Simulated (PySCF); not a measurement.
B3LYP has the VWN-RPA correlation part, as in Gaussian. Delta-SCF ions had no search for a lower state. Excitations are Tamm–Dancoff values on a coarser integration grid. The basis has no diffuse functions, so Rydberg states are missing or too high.

## C5H8O, SMILES `C(/C=C/OC)=C` (C–C–C–C torsion -180°, C–C–O–C torsion 0°) (charge 0, multiplicity 1)

Level of theory: B3LYP-D3(BJ)/def2-TZVP (PySCF 2.14.0).

```
Quantity                                                            Result
-------------------------------------------  -----------------------------
HOMO                                                              -5.84 eV
dipole moment                                                       1.25 D
HOMO–LUMO gap                                                      5.35 eV
LUMO                                                              -0.50 eV
S1 excitation (TDA)                                                5.88 eV
S1 oscillator strength                                               0.952
brightest of the four lowest singlets (TDA)                        5.88 eV
T1 excitation (TDA)                                                3.22 eV
S1–T1 gap (TDA)                                                    2.66 eV
vertical ionisation energy (Delta-SCF)                             7.96 eV
total energy                                                  -270.6482 Ha
cost                                         around 6 core-minutes (rough)
```

```xyz
14

C     -1.9440    -1.0174    -1.7405
C     -1.6235    -0.5718    -0.5229
C     -0.3119    -0.1082    -0.1244
C     -0.0640     0.3263     1.1199
O      1.0988     0.7827     1.6268
C      2.2206     0.8198     0.7567
H     -1.2120    -1.0612    -2.5386
H     -2.9456    -1.3502    -1.9745
H     -2.3934    -0.5467     0.2442
H      0.4704    -0.1245    -0.8731
H     -0.8392     0.3468     1.8768
H      3.0476     1.2115     1.3432
H      2.0300     1.4753    -0.0976
H      2.4662    -0.1823     0.3943
```
Charge 0, spin multiplicity 1.
